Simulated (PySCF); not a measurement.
`[cH]12->[Li+]345<-[cH]1[cH]->3[cH-]->4[cH]->52`, C$_{5}$H$_{5}$Li

Geometry:
| atom | x (Å) | y (Å) | z (Å) |
| --- | --- | --- | --- |
| Li1 | -0.027 | 0.021 | -1.730 |
| C2 | -0.904 | 0.780 | 0.119 |
| C3 | 0.465 | 1.102 | 0.100 |
| C4 | 1.193 | -0.101 | 0.074 |
| C5 | 0.274 | -1.166 | 0.076 |
| C6 | -1.022 | -0.621 | 0.104 |
| H7 | -1.711 | 1.477 | 0.297 |
| H8 | 0.882 | 2.085 | 0.262 |
| H9 | 2.261 | -0.192 | 0.213 |
| H10 | 0.521 | -2.208 | 0.216 |
| H11 | -1.933 | -1.177 | 0.270 |

Level of theory: GIAO X3LYP/def2-SVP magnetisability, rotational g tensor and spin-rotation constants, non-relativistic, gas phase (PySCF 2.14.0). Geometry: GFN2-xTB.

Q: What are the magnetisability and the molar susceptibility?

A: Isotropic -933 × 10⁻³⁰ J/T², or -56.2 × 10⁻⁶ cm³/mol; principal values -1454, -673, -673 × 10⁻³⁰ J/T², anisotropy 782 × 10⁻³⁰ J/T² (root of half the summed squared differences of the principal values). The susceptibility is in cgs units.

Q: Split it along the inertial axes a, b, c into diamagnetic and paramagnetic parts about the centre of mass, with the quadrupole moment.

A: 
| axis | χ (10⁻⁶ cm³/mol) | diamagnetic (10⁻⁶ cm³/mol) | paramagnetic (10⁻⁶ cm³/mol) | summed x² of all electrons (Å²) | quadrupole Θ (D Å) |
| --- | --- | --- | --- | --- | --- |
| a | -40.5 | -239.3 | 198.8 | 41.3 | -3.50 |
| b | -40.5 | -239.3 | 198.8 | 41.3 | -3.50 |
| c | -87.6 | -350.2 | 262.6 | 15.1 | +7.01 |

Anisotropies 2χaa − χbb − χcc = +47.1 and 2χbb − χaa − χcc = +47.1 × 10⁻⁶ cm³/mol. Θ is traceless in Buckingham's convention.

Q: And the rotational g tensor?

A: 
| axis | rotational constant (GHz) | g | nuclear part | electronic part |
| --- | --- | --- | --- | --- |
| a | 6.5337 | -0.0384 | 0.5717 | -0.6101 |
| b | 6.5333 | -0.0383 | 0.5717 | -0.6100 |
| c | 4.5236 | +0.0603 | 0.6184 | -0.5581 |

Oblate top; isotopes 12C, 1H, 7Li; no vibrational averaging.

Timing: the PySCF run behind this (11 atoms in its input) took 7.1 s (wall time) on one thread of Arm Neoverse V1, with a peak memory of 0.47 GiB. The host was shared with other jobs, which can slow a run.
